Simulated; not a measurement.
## Nudged elastic band run: AlH6C16Cl3

Input:

```yaml
crystal:
  lattice:
    - [5.048742, 0.0, 0.0]
    - [2.524371, 4.372339, 0.0]
    - [0.0, 0.0, 16.776426]
  atoms:
    - { symbol: H, position: [0.1666667, 0.1666667, 0.0596075] }
    - { symbol: H, position: [0.6666667, 0.1666667, 0.0596075] }
    - { symbol: H, position: [0.1666667, 0.6666667, 0.0596075] }
    - { symbol: H, position: [0.6666667, 0.6666667, 0.0596075] }
    - { symbol: C, position: [0.1666667, 0.1666667, 0.1251757] }
    - { symbol: C, position: [0.6666667, 0.1666667, 0.1251757] }
    - { symbol: C, position: [0.1666667, 0.6666667, 0.1251757] }
    - { symbol: C, position: [0.6666667, 0.6666667, 0.1251757] }
    - { symbol: C, position: [-0.1666667, 0.3333333, 0.1558905] }
    - { symbol: C, position: [0.3333333, 0.3333333, 0.1558905] }
    - { symbol: C, position: [-0.1666667, 0.8333333, 0.1558905] }
    - { symbol: C, position: [0.3333333, 0.8333333, 0.1558905] }
    - { symbol: C, position: [-0.16281088, 0.32560503, 0.249162] }
    - { symbol: C, position: [0.33734794, 0.32533609, 0.24915724] }
    - { symbol: C, position: [-0.16476892, 0.8288802, 0.25243731] }
    - { symbol: C, position: [0.3358295, 0.82907638, 0.25308049] }
    - { symbol: C, position: [0.00400049, -0.00813001, 0.26931027] }
    - { symbol: C, position: [0.50378123, -0.00742947, 0.27059516] }
    - { symbol: C, position: [0.00482138, 0.49079956, 0.27918594] }
    - { symbol: C, position: [0.50464367, 0.49033718, 0.27944256] }
    - { symbol: H, position: [0.00600599, 0.48814006, 0.34432069] }
    - { symbol: H, position: [0.50720556, 0.48571631, 0.34460409] }
    - { symbol: Al, position: [0.9517131, 0.19280221, 0.5658143] }
    - { symbol: Cl, position: [1.04109692, 0.00489611, 0.45208916] }
    - { symbol: Cl, position: [0.71083912, 0.67137768, 0.56530613] }
    - { symbol: Cl, position: [1.04461696, 0.00546415, 0.67948668] }
basis:
  ecutwfc: 500.0
kpoints:
  mp_grid: { grid: [3, 3, 1] }
hamiltonian:
  xc: r2scan
  pseudopotentials: { kind: paw, paw: { folder: soft_1 } }
scf:
  occupations: { method: gaussian, width: 0.05 }
  lower_state_search: "off"
neb:
  images: 5
  f_tol: 0.03
  initial_path: idpp
  max_iterations: 40
  spring: 2.0
  constraints: [{ sites: [0, 1, 2, 3, 4, 5, 6, 7, 8, 9, 10, 11] }]
  final_atoms:
    - { symbol: H, position: [0.16666668, 0.16666667, 0.05960745] }
    - { symbol: H, position: [0.66666673, 0.16666667, 0.05960745] }
    - { symbol: H, position: [0.16666669, 0.6666667, 0.05960745] }
    - { symbol: H, position: [0.66666673, 0.6666667, 0.05960745] }
    - { symbol: C, position: [0.16666668, 0.16666667, 0.12517565] }
    - { symbol: C, position: [0.66666673, 0.16666667, 0.12517565] }
    - { symbol: C, position: [0.16666669, 0.6666667, 0.12517565] }
    - { symbol: C, position: [0.66666673, 0.6666667, 0.12517565] }
    - { symbol: C, position: [-0.16666667, 0.33333335, 0.15589048] }
    - { symbol: C, position: [0.33333337, 0.33333335, 0.15589048] }
    - { symbol: C, position: [-0.16666666, 0.83333337, 0.15589048] }
    - { symbol: C, position: [0.33333338, 0.83333337, 0.15589048] }
    - { symbol: C, position: [-0.16272497, 0.32548239, 0.2491398] }
    - { symbol: C, position: [0.33721144, 0.32581587, 0.24911162] }
    - { symbol: C, position: [-0.16410283, 0.82912074, 0.25296869] }
    - { symbol: C, position: [0.33518625, 0.82896317, 0.25249088] }
    - { symbol: C, position: [0.00371502, -0.00724624, 0.27059279] }
    - { symbol: C, position: [0.50402903, -0.00800085, 0.26916512] }
    - { symbol: C, position: [0.00463875, 0.49045849, 0.27934397] }
    - { symbol: C, position: [0.50485795, 0.4909002, 0.27922299] }
    - { symbol: H, position: [0.00723003, 0.4859941, 0.3445032] }
    - { symbol: H, position: [0.50604543, 0.4880648, 0.34436018] }
    - { symbol: Al, position: [1.45088644, 0.19168158, 0.56571838] }
    - { symbol: Cl, position: [1.54022399, 0.00461102, 0.45191611] }
    - { symbol: Cl, position: [1.20944581, 0.67006384, 0.5650208] }
    - { symbol: Cl, position: [1.54294633, 0.00441164, 0.67938236] }
  order_check: true
```

Run as:

```bash
$ dft run input.yaml --threads 4 --pin off --max-ram 10240MiB --backend cpu --events-out ev --progress --plain --runs-dir out
```

Output, in part (warnings, iteration lines):

```
NEB end point (image 0): max|allowed force component| = 2.976e-2 eV/Å (the criterion of neb.relax_end_points is 1.000e-2)
NEB end point (image 6): max|allowed force component| = 4.872e-3 eV/Å (the criterion of neb.relax_end_points is 1.000e-2)
NEB iter   1: max|band force component| = 1.407e0 eV/Å  barrier→ = 0.1452 eV  barrier← = 0.1454 eV  Δτ_max = 0.1954 Å  (96 SCF iters)
NEB iter   2: max|band force component| = 2.917e-1 eV/Å  barrier→ = 0.0156 eV  barrier← = 0.0158 eV  CI = image 3  Δτ_max = 0.0918 Å  (46 SCF iters)
NEB iter   3: max|band force component| = 8.380e-2 eV/Å  barrier→ = 0.0116 eV  barrier← = 0.0118 eV  CI = image 3  Δτ_max = 0.0514 Å  (42 SCF iters)
NEB iter   4: max|band force component| = 4.596e-2 eV/Å  barrier→ = 0.0113 eV  barrier← = 0.0115 eV  CI = image 3  Δτ_max = 0.0289 Å  (38 SCF iters)
NEB iter   5: max|band force component| = 2.381e-2 eV/Å  barrier→ = 0.0112 eV  barrier← = 0.0115 eV  CI = image 3  CI's point: of a kind that is not told: the force calls were inconclusive, a negative curvature could not be distinguished from the path's own, the only one lies far off the path, or fixed occupations may fill a level only in part  Δτ_max = 0.0000 Å  (451 SCF iters)
```

It converged. By the program's own check the climbing image is of a kind that is not told: the force calls were inconclusive, a negative curvature could not be distinguished from the path's own, the only one lies far off the path, or fixed occupations may fill a level only in part (lowest curvatures found: -0.01 and 0.09 eV/Å²). Limits of this set-up: coarse k mesh, slab without dipole correction, no dispersion correction for a molecule that may bind weakly, a typed lattice constant that wasn't relaxed here.

Final band:

| image | path coordinate (Å) | energy (eV) |
| --- | --- | --- |
| 0 | 0.00 | 0.000 |
| 1 | 0.74 | 0.004 |
| 2 | 1.47 | 0.010 |
| 3 | 2.21 | 0.011 |
| 4 | 3.15 | 0.006 |
| 5 | 4.10 | 0.000 |
| 6 | 5.04 | 0.000 |

The run took 26 min on 4 threads of Arm Neoverse V1, on a shared host, peak memory 4.9 GiB.
